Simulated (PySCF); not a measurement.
Family: H-ended aluminium nitride flakes. All species are isolated molecules in the gas phase. Each species was relaxed from one start; no search for lower structures was made at this level. Strings in code marks are SMILES.

Computed with CAM-B3LYP-D3(BJ)/def2-SVP // B3LYP-D3(BJ)/def2-SVP run with PySCF. All candidates: neutral, multiplicity 1. Delta-SCF ions had no search for a lower state. 

- vertical ionisation energy (Delta-SCF) = 8.63 eV
- dipole moment = 1.59 D
- HOMO–LUMO gap = 8.38 eV

Q: Name which member has these values.
(A) aluminium nitride flake of 1 rings (benzene shape) `[NH]1[AlH][NH][AlH][NH][AlH]1`
(B) aluminium nitride flake of 4 rings (pyrene shape) `[NH]1[AlH][N]2[AlH][NH][Al]3[NH][AlH][NH][Al]4[NH][AlH][N]([AlH]1)[Al]2[N]34`
(C) aluminium nitride flake of 2 rings (naphthalene shape) `[NH]1[AlH][NH][Al]2[NH][AlH][NH][AlH][N]2[AlH]1`

A: B, aluminium nitride flake of 4 rings (pyrene shape) `[NH]1[AlH][N]2[AlH][NH][Al]3[NH][AlH][NH][Al]4[NH][AlH][N]([AlH]1)[Al]2[N]34`. The others give aluminium nitride flake of 2 rings (naphthalene shape) `[NH]1[AlH][NH][Al]2[NH][AlH][NH][AlH][N]2[AlH]1`: 8.80 eV, 1.39 D, 8.81 eV; aluminium nitride flake of 1 rings (benzene shape) `[NH]1[AlH][NH][AlH][NH][AlH]1`: 9.17 eV, 0.00 D, 9.49 eV
